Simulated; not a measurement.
Reactions of C2H3FOSi (`C#C[SiH](O)F`).

Program: an electronic-structure code. Geometries: PBE0-D4/def2-TZVP. ΔE: electronic, gas phase. CCSD(T)/CBS is the MP2 limit (def2-TZVPP, def2-QZVPP) plus CCSD(T) − MP2 in def2-TZVPP, frozen cores. This one scheme is used for every species. Functionals use def2-TZVPP. Open shells (•) are unrestricted, without spin–orbit coupling. Each species was taken in one conformer, which may not be the lowest.

| reaction | CCSD/CBS(def2) (kJ/mol) | r2SCAN-D4 (kJ/mol) | B2PLYP (kJ/mol) |
| --- | --- | --- | --- |
| `C#C[SiH](O)F` → acetylene + `O[Si]F` | 181 | 195 | 173 |
| `C#C[SiH](O)F` + `F[Si](F)(Cl)S[SiH2]Cl` → `O[SiH](F)S[SiH2]Cl` + `C#C[Si](F)(F)Cl` | -8 | -8 | -9 |
| `C#C[SiH](O)F` → `O[SiH]1C=C1F` | 265 | 228 | 257 |
| `C#C[SiH](O)F` → `[OH]`• + `C#C[SiH]F`• | 574 | 549 | 563 |
| `C#C[SiH](O)F` + `NCOCO` → `NCO[SiH](O)F` + `C#CCO` | -109 | -108 | -108 |
| `C#C[SiH](O)F` → `C#CO[SiH2]F` | 152 | 142 | 144 |
| `C#C[SiH](O)F` + CH₃OH → `C#C[SiH](F)OC` + H₂O | -5 | -1 | -1 |
| `C#C[SiH](O)F` + CH₄ → `C#C[SiH2]O` + fluoromethane | 262 | 261 | 259 |
| `C#C[SiH](O)F` + H–F → `C#C[SiH](F)F` + H₂O | -39 | -38 | -39 |
| `C#C[SiH](O)F` → `C#CO` + `F[SiH]` | 462 | 467 | 450 |

**Question.** Give the CCSD(T)/CBS values in the same order. (Estimate.)

**Answer.** The calculation gave: 181, -8, 261, 583, -106, 153, -6, 262, -37, 463 kJ/mol.

Largest T1 diagnostic: 0.024, for `C#C[SiH]F`•.

Wall times of runs on species here (2 to 12 atoms): PBE0-D4/def2-TZVPP single point (23 runs), 0.15 to 11 s each on 2 to 4 threads, plus one NVIDIA H100 GPU for 2 of the runs; PBE0-D4/def2-TZVP vibrational analysis (19 runs), 0.8 s to 4.3 min each on 2 to 4 threads. They ran on various AMD EPYC, Arm Neoverse and Intel Xeon processors (where recorded). Some hosts and some GPUs were shared with other jobs. The program was a development build.
